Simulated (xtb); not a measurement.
xtb input (GFN-FF):

```bash
xtb mol.xyz --gfnff --opt tight --chrg 0 --uhf 0
```
mol.xyz:
```
6

C     -1.10482799     0.00685239    -0.02645507
N      0.31271397    -0.00193952     0.00748792
C      1.47683890    -0.00915969     0.03536285
H     -1.46003960    -0.68901516    -0.78610308
H     -1.49901660    -0.29209176     0.94448251
H     -1.46200701     1.00852736    -0.26424163
```

Output:

```
-----------------------------------------------------------
     |                   =====================                   |
     |                           x T B                           |
     |                   =====================                   |
     |                         S. Grimme                         |
     |          Mulliken Center for Theoretical Chemistry        |
     |                    University of Bonn                     |
      -----------------------------------------------------------

   xtb is free software: you can redistribute it and/or modify it under
   the terms of the GNU Lesser General Public License as published by
   the Free Software Foundation, either version 3 of the License, or
   (at your option) any later version.

   xtb is distributed in the hope that it will be useful,
   but WITHOUT ANY WARRANTY; without even the implied warranty of
   MERCHANTABILITY or FITNESS FOR A PARTICULAR PURPOSE.  See the
   GNU Lesser General Public License for more details.

   Cite this work as:
   * C. Bannwarth, E. Caldeweyher, S. Ehlert, A. Hansen, P. Pracht,
     J. Seibert, S. Spicher, S. Grimme, WIREs Comput. Mol. Sci., 2020, 11,
     e01493. DOI: 10.1002/wcms.1493

   for GFN2-xTB:
   * C. Bannwarth, S. Ehlert and S. Grimme., J. Chem. Theory Comput., 2019,
     15, 1652-1671. DOI: 10.1021/acs.jctc.8b01176
   for GFN1-xTB:
   * S. Grimme, C. Bannwarth, P. Shushkov, J. Chem. Theory Comput., 2017,
     13, 1989-2009. DOI: 10.1021/acs.jctc.7b00118
   for GFN0-xTB:
   * P. Pracht, E. Caldeweyher, S. Ehlert, S. Grimme, ChemRxiv, 2019, preprint.
     DOI: 10.26434/chemrxiv.8326202.v1
   for GFN-FF:
   * S. Spicher and S. Grimme, Angew. Chem. Int. Ed., 2020, 59, 15665-15673.
     DOI: 10.1002/anie.202004239

   for ALPB and GBSA implicit solvation:
   * S. Ehlert, M. Stahn, S. Spicher, S. Grimme, J. Chem. Theory Comput.,
     2021, 17, 4250-4261. DOI: 10.1021/acs.jctc.1c00471

   for ddCOSMO and CPCM-X implicit solvation:
   * M. Stahn, S. Ehlert, S. Grimme, J. Phys. Chem. A,
     2023, XX, XXXX-XXXX. DOI: 10.1021/acs.jpca.3c04382

   for DFT-D4:
   * E. Caldeweyher, C. Bannwarth and S. Grimme, J. Chem. Phys., 2017,
     147, 034112. DOI: 10.1063/1.4993215
   * E. Caldeweyher, S. Ehlert, A. Hansen, H. Neugebauer, S. Spicher,
     C. Bannwarth and S. Grimme, J. Chem. Phys., 2019, 150, 154122.
     DOI: 10.1063/1.5090222
   * E. Caldeweyher, J.-M. Mewes, S. Ehlert and S. Grimme, Phys. Chem. Chem. Phys.
     2020, 22, 8499-8512. DOI: 10.1039/D0CP00502A

   for sTDA-xTB:
   * S. Grimme and C. Bannwarth, J. Chem. Phys., 2016, 145, 054103.
     DOI: 10.1063/1.4959605

   in the mass-spec context:
   * V. Asgeirsson, C. Bauer and S. Grimme, Chem. Sci., 2017, 8, 4879.
[...]
 total RMSD          :         0.0431052 a0        0.0228 Å
 total power (kW/mol):        -0.7207698 (step)-6810.3169 (real)
------------------------------------------------------------------------

 ANCopt (total)                0 d,  0 h,  0 min,  0.001 sec
 optimizer setup                ...        0 min,  0.000 sec (  8.925%)
 model hessian                  ...        0 min,  0.000 sec (  8.642%)
 ANC generation                 ...        0 min,  0.000 sec (  9.177%)
 coordinate transformation      ...        0 min,  0.000 sec (  2.002%)
 single point calculation       ...        0 min,  0.000 sec ( 17.875%)
 optimization log               ...        0 min,  0.000 sec ( 12.630%)
 hessian update                 ...        0 min,  0.000 sec (  1.210%)
 rational function              ...        0 min,  0.000 sec ( 21.739%)

================
 final structure:
================
6
 xtb: 6.7.1 (edcfbbe)
C           -1.08600191788734        0.00673563055183       -0.02600427867461
N            0.28358722682278       -0.00175886936480        0.00679048342287
C            1.44177358192128       -0.00894220814532        0.03452321117436
H           -1.44492721250525       -0.68861741090533       -0.78521236585530
H           -1.48387676939252       -0.29197346749390        0.94415478814228
H           -1.44689323895895        1.00772994535752       -0.26371833820961

 Bond Distances (Angstroems)
 ---------------------------
C1-N2=1.3700         C1-H4=1.0903         C1-H5=1.0903         C1-H6=1.0903         N2-C1=1.3700         N2-C3=1.1585
C3-N2=1.1585         H4-C1=1.0903         H5-C1=1.0903         H6-C1=1.0903
 C  H  Rav=1.0903 sigma=0.0000  Rmin=1.0903  Rmax=1.0903     3
 N  C  Rav=1.2643 sigma=0.1057  Rmin=1.1585  Rmax=1.3700     2

 selected bond angles (degree)
 --------------------
H4-C1-N2=109.99                H5-C1-N2=109.99                H5-C1-H4=108.95                H6-C1-N2=109.99
H6-C1-H4=108.95                H6-C1-H5=108.95                C3-N2-C1=180.00

 selected dihedral angles (degree)
 ---------------------------------
C3-N2-C1-H4=  0.00            C3-N2-C1-H5=  0.00            C3-N2-C1-H6=  0.00
           -------------------------------------------------
          |                Final Singlepoint                |
           -------------------------------------------------
         :::::::::::::::::::::::::::::::::::::::::::::::::::::
         ::                     SUMMARY                     ::
         :::::::::::::::::::::::::::::::::::::::::::::::::::::
         :: total energy              -1.127623639586 Eh    ::
         :: gradient norm              0.000546918026 Eh/a0 ::
         ::.................................................::
         :: bond energy               -1.169846415514 Eh    ::
         :: angle energy               0.000020087928 Eh    ::
         :: torsion energy             0.000000000000 Eh    ::
         :: repulsion energy           0.059360059871 Eh    ::
         :: electrostat energy        -0.015709893521 Eh    ::
         :: dispersion energy         -0.001573197977 Eh    ::
         :: HB energy                  0.000000000000 Eh    ::
         :: XB energy                  0.000000000000 Eh    ::
         :: bonded atm energy          0.000125719627 Eh    ::
         :: external energy            0.000000000000 Eh    ::
         :: add. restraining           0.000000000000 Eh    ::
         :: total charge               0.000000000000 e     ::
         :::::::::::::::::::::::::::::::::::::::::::::::::::::

           -------------------------------------------------
          |                Property Printout                |
           -------------------------------------------------

molecular dipole:
                 x           y           z       tot (Debye)
 q only:       -0.497       0.003      -0.012       1.264
           -------------------------------------------------
          |                Geometry Summary                 |
           -------------------------------------------------

      molecular mass/u    :       41.0519973
   center of mass at/Å    :        0.0934122      -0.0005794       0.0022367
  moments of inertia/u·Å² :        0.3174565E+01   0.4794910E+02   0.4794910E+02
rotational constants/cm⁻¹ :        0.5310219E+01   0.3515735E+00   0.3515735E+00

 * 5 selected distances

     #   Z          #   Z                                           value/Å
     1   6 C        2   7 N                                       1.3700082 (max)
     2   7 N        3   6 C                                       1.1585407
     1   6 C        4   1 H                                       1.0902937
     1   6 C        5   1 H                                       1.0902937 (min)
     1   6 C        6   1 H                                       1.0902937

 * 2 distinct bonds (by element types)

   Z      Z             #   av. dist./Å        max./Å        min./Å
   1 H    6 C           3     1.0902937     1.0902937     1.0902937
   6 C    7 N           2     1.2642744     1.3700082     1.1585407

optimized geometry written to: xtbopt.xyz

           -------------------------------------------------
          | TOTAL ENERGY               -1.127623639586 Eh   |
          | GRADIENT NORM               0.000546918026 Eh/α |
           -------------------------------------------------
########################################################################
Note: The following floating-point exceptions are signalling: IEEE_UNDERFLOW_FLAG IEEE_DENORMAL
normal termination of xtb
[WARNING] Runtime exception occurred
-1- gfnff_setup: Could not read topology file.
########################################################################

------------------------------------------------------------------------
------------------------------------------------------------------------
 total:
 SCF:
 ANC optimizer:
```
